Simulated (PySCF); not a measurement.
An unknown is described by computed data only.

Formula: C3H10Sn.

| Item | Value |
| --- | --- |
| Triplet | lowest triplet excitation (Tamm–Dancoff): 6.55 eV [TDA B3LYP/def2-SVPD] |
| UV, first state | lowest singlet excitation: 6.87 eV (180 nm, f = 0.121 summed over 2 states within 0.01 eV) [TDDFT B3LYP/def2-SVPD] |
| Dipole | 0.57 D [B3LYP/def2-SVPD] |
| Polarisability | 81.7 au [B3LYP/def2-SVPD] |
| Valence photoelectron | vertical ionisation energy: 9.72 eV [ΔSCF B3LYP/def2-SVPD] |
| Rotational structure | rotational constants A, B, C: 3.918, 3.908, 2.452 GHz [PBE0-D3(BJ)/def2-SVP] |
| 13C NMR | chemical shifts (computed TMS as zero) by class: -8.5 (3 C) ppm [GIAO PBE0/pcSseg-1 (def2-TZVP on Sn)] |
| 1H NMR | chemical shifts (computed TMS as zero) by class: 4.68 (1 H), 0.10 (9 H) ppm [GIAO PBE0/pcSseg-1 (def2-TZVP on Sn)] |

Electronic properties: PySCF, gas phase, density fitting. Levels stand in brackets. Geometry: PBE0-D3(BJ)/def2-SVP; no solvent, vibrations or thermal averaging. Atoms past krypton carry effective core potentials; spin–orbit coupling is left out. Each NMR value is the plain mean over a class of atoms that symmetry, rotation or inversion makes alike.

**Question.** Give a SMILES that accounts for the data.

**Answer.** 3 carbons fall into 1 class: carbon bonded to Sn and 3 H (-8.5 ppm, 3 C). Hydrogen classes from least to most shielded: 1 H on a tin bonded to 3 C and H (4.68 ppm), 9 H on 3 like atoms (carbon bonded to Sn and 3 H) (0.10 ppm). By its constants the optimised geometry is a nearly oblate symmetric top. Structure: SnHMe3, `[H][Sn]([CH3])([CH3])[CH3]`. Computed isomers that give other values at the same levels: `[H][Sn]([H])([CH3])[CH2]C` (rotational constant A: 9.312 GHz; this holds for the one conformer computed); `[H][Sn]([H])([H])[CH](C)C` (rotational constant A: 7.159 GHz; this holds for the one conformer computed). The assignments are read from this structure; whether some other isomer fits the data as well wasn't checked. NMR values of atoms bound to Sn lack the spin–orbit term that these neighbours bring.

Wall-clock times with 14 atoms in the input: PBE0/pcSseg-1 Sn:def2-TZVP NMR shielding, 51 s; PBE0-D3(BJ)/def2-SVP geometry optimisation (3 runs), 99 s to 2.4 min each; TDDFT B3LYP/def2-SVPD, 3 min. They ran on one thread of AMD EPYC or Intel Xeon at 2.5 GHz. The times give a sense of scale, and aren't a controlled comparison. The hosts were shared with other jobs.
